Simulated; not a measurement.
Values are calculated unless marked as measured or tabulated.
Pa XXXI, 61 electrons, occupied as [Kr] 4d10 4f14 5s1. Level of theory: Dirac Kohn-Sham, PBE, spin-unpolarised, spherical densities, finite nucleus; Fermi nuclear charge, rms radius 5.6995 fm (a radial shooting solver on a logarithmic mesh with Libxc functionals).

Unscreened Slater integrals over Kohn-Sham orbitals (eV). Large and small components are both included.

integral          value
F0(5s1/2,5s1/2)  39.147
F0(5s1/2,4f7/2)  46.783
G3(5s1/2,4f7/2)  5.5654
F0(5s1/2,4f5/2)  46.911
G3(5s1/2,4f5/2)  5.4481
F0(5s1/2,4d5/2)  46.529
G2(5s1/2,4d5/2)  5.7133
F0(4f7/2,4f7/2)  70.619
F2(4f7/2,4f7/2)  36.812
F4(4f7/2,4f7/2)  23.866
F6(4f7/2,4f7/2)  17.409
F0(4f7/2,4f5/2)  71.089
F2(4f7/2,4f5/2)  36.998
F4(4f7/2,4f5/2)  23.973
G2(4f7/2,4f5/2)  36.661
G4(4f7/2,4f5/2)  23.765
G6(4f7/2,4f5/2)  17.335
F0(4f7/2,4d5/2)  68.640
F2(4f7/2,4d5/2)  34.233
F4(4f7/2,4d5/2)  22.216
G1(4f7/2,4d5/2)  36.890
G3(4f7/2,4d5/2)  24.775
G5(4f7/2,4d5/2)  17.997
F0(4f5/2,4f5/2)  71.572
F2(4f5/2,4f5/2)  37.199
F4(4f5/2,4f5/2)  24.093
F0(4f5/2,4d5/2)  69.059
F2(4f5/2,4d5/2)  34.273
F4(4f5/2,4d5/2)  22.189
G1(4f5/2,4d5/2)  36.574
G3(4f5/2,4d5/2)  24.579
G5(4f5/2,4d5/2)  17.858
F0(4d5/2,4d5/2)  67.781
F2(4d5/2,4d5/2)  34.580
F4(4d5/2,4d5/2)  23.384

Run time: the run behind this needed 0.13 s of wall time on one thread (processor not recorded).
